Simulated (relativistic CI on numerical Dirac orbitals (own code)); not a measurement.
Level scheme of Hs V

These numbers are calculated, not measured: Dirac-Coulomb-Breit CI, separate exchange-only KLI orbitals for each configuration, a model potential for QED, valence Slater integrals scaled by 0.85, P86 correlation energy added to each configuration (own radial code, finite nucleus).

Configurations in the expansion (outside the closed core [Xe] 4f14 5d10 5f14 6s2): 6p⁶6d⁴, 6p⁶6d³7s, 6p⁶6d³7p, 6p⁶6d³6f, 6p⁶6d²7s7p, 6p⁶6d³7d, 6p⁶6d³8s, 6p⁶6d³8p, 6p⁵6d⁵, 6p⁶6d²6f7s, 6p⁶6d³9s, 6p⁶6d³8d, 6p⁶6d³7f, 6p⁶6d³5g, 6p⁶6d³9p, 6p⁶6d³9d, 6p⁶6d²7p8s, 6p⁶6d²5g6f, 6p⁵6d⁴7s, 6p⁶6d²5g7p, 6p⁶6d²6f8s, 6p⁶6d²7s², 6p⁶6d7s²7p, 6p⁶6d6f7s², 6p⁶6d7s²7d, 6p⁶6d7s²8s, 6p⁶6d7s²8p, 6p⁶6d²6f², 6p⁶6d6f²7s, 6p⁶6d6f²7p, 6p⁶6d6f³, 6p⁶6d6f²7d, 6p⁶6d6f²8s, 6p⁶6d6f²8p, 6p⁶6d²7s8s, 6p⁶6d7s7p8s, 6p⁶6d6f7s8s, 6p⁶6d7s7d8s, 6p⁶6d7s8s², 6p⁶6d7s8s8p, 6p⁶6d²7p², 6p⁶6d7s7p², 6p⁶6d7p³, 6p⁶6d6f7p², 6p⁶6d7p²7d, 6p⁶6d7p²8s, 6p⁶6d7p²8p, 6p⁶6d²6f7p, 6p⁶6d6f7s7p, 6p⁶6d6f7p7d, 6p⁶6d6f7p8s, 6p⁶6d6f7p8p, 6p⁶6d²8s², 6p⁶6d7p8s², 6p⁶6d6f8s², 6p⁶6d7d8s², 6p⁶6d8s²8p. Double excitations out of closed p, d and f shells are left out; levels of such configurations are missing from the list, as are those of other unlisted configurations, and high levels can miss mixing partners. These lack a partner that the ground configuration has and come out too high: 6p⁶6d³9s, 6p⁶6d³8d, 6p⁶6d³7f, 6p⁶6d³5g, 6p⁶6d³9p.

The lowest level is 6p⁶6d⁴ ³P0, with 53 % of that term; Hund's rules for 6p⁶6d⁴ give ⁵D with J = 0, of which the calculation keeps J, while another term leads.

```
No.  Configuration  Term  J  E (cm⁻¹)   %  Next component (%)  Landé g   jj configuration (%)
  1         6p⁶6d⁴    ³P  0       0.0  53               36 ⁵D                    6d3/2^4 (90)
  2         6p⁶6d⁴    ⁵D  1   11181.7  65               32 ³P    1.499     6d3/2^3 6d5/2 (93)
  3         6p⁶6d⁴    ⁵D  2   17902.7  67                9 ³F    1.355     6d3/2^3 6d5/2 (63)
  4         6p⁶6d⁴    ³F  4   20762.9  33               22 ⁵D    1.168     6d3/2^3 6d5/2 (87)
  5         6p⁶6d⁴    ⁵D  3   21308.2  51               23 ³F    1.290     6d3/2^3 6d5/2 (64)
  6       6p⁶6d³7s    ⁵F  1   27450.9  60               21 ³D    0.339        6d3/2^3 7s (75)
  7         6p⁶6d⁴    ⁵D  0   28243.1  60               22 ³P            6d3/2^2 6d5/2^2 (84)
  8         6p⁶6d⁴    ³F  2   29342.3  20      17 6p⁶6d³7s ⁵F    1.028   6d3/2^2 6d5/2^2 (44)
  9       6p⁶6d³7s    ⁵F  2   31725.1  29        15 6p⁶6d⁴ ³F    1.093   6d3/2^2 6d5/2^2 (36)
 10         6p⁶6d⁴    ³H  4   31787.3  44               39 ⁵D    1.121   6d3/2^2 6d5/2^2 (84)
 11         6p⁶6d⁴    ³G  3   32980.8  47               32 ⁵D    1.041   6d3/2^2 6d5/2^2 (67)
 12         6p⁶6d⁴    ³P  1   34118.3  40               21 ⁵D    1.127   6d3/2^2 6d5/2^2 (54)
 13         6p⁶6d⁴    ³H  5   36862.3  69               29 ³G    1.083   6d3/2^2 6d5/2^2 (97)
 14       6p⁶6d³7s    ⁵F  3   39458.4  34        24 6p⁶6d⁴ ³F    1.199  6d3/2^2 6d5/2 7s (47)
 15         6p⁶6d⁴    ³H  6   39559.4  60               39 ¹I    1.101   6d3/2^2 6d5/2^2 (95)
 16       6p⁶6d³7s    ⁵F  2   39759.7  32        30 6p⁶6d⁴ ³P    1.226   6d3/2^2 6d5/2^2 (44)
 17         6p⁶6d⁴    ³G  4   40620.8  54               23 ¹G    1.043   6d3/2^2 6d5/2^2 (75)
 18         6p⁶6d⁴    ³F  2   42007.3  31               17 ³P    1.122   6d3/2^2 6d5/2^2 (50)
 19       6p⁶6d³7s    ⁵F  3   42691.2  52        17 6p⁶6d⁴ ³F    1.188  6d3/2^2 6d5/2 7s (43)
 20         6p⁶6d⁴    ³F  4   46832.4  20               19 ⁵D    1.204     6d3/2 6d5/2^3 (38)
 21       6p⁶6d³7s    ⁵F  4   47277.6  43        17 6p⁶6d⁴ ³F    1.249  6d3/2^2 6d5/2 7s (39)
 22       6p⁶6d³7s    ⁵P  2   47976.9  24        22 6p⁶6d⁴ ¹D    1.277  6d3/2^2 6d5/2 7s (32)
 23       6p⁶6d³7s    ⁵P  1   48072.3  58               25 ³P    1.994  6d3/2^2 6d5/2 7s (80)
 24       6p⁶6d³7s    ³G  5   48223.9  33               26 ⁵F    1.208  6d3/2^2 6d5/2 7s (61)
 25         6p⁶6d⁴    ³F  3   49514.0  33               25 ³G    1.103     6d3/2 6d5/2^3 (78)
 26       6p⁶6d³7s    ³F  2   52056.6  31        14 6p⁶6d⁴ ³P    1.041  6d3/2^2 6d5/2 7s (49)
 27         6p⁶6d⁴    ³D  1   53354.9  60               12 ³P    0.789     6d3/2 6d5/2^3 (69)
 28         6p⁶6d⁴    ¹S  0   53586.5  43      41 6p⁶6d³7s ³P           6d3/2^2 6d5/2 7s (41)
 29         6p⁶6d⁴    ¹G  4   53995.9  22               21 ³F    1.091   6d3/2^2 6d5/2^2 (36)
 30         6p⁶6d⁴    ¹I  6   56539.5  60               37 ³H    1.066     6d3/2 6d5/2^3 (92)
```

Energies count from the lowest computed level. Filled j subshells are mostly left out of the jj labels.

The mean weight of the leading LS term, summed over parents, in these 30 levels is 44 %, and that of the leading jj configuration (from the same eigenvectors) 64 %, so jj coupling describes them better and the LS labels are nominal.

At this charge configurations can still be misplaced by up to about 7 % of their energy. Levels and lines within the n = 5 or 6 shells can be off by up to 10 % or somewhat more, and those that change n by about 2 %, since core polarisation is missing.

LS names give the leading component of a level, which can be under half, so a name can repeat, a term be missing and a line seem to break the LS rules.

Cost: the calculation behind this took 19 s of wall time on one thread of Arm Neoverse V2. The host was shared, so the time is rough.
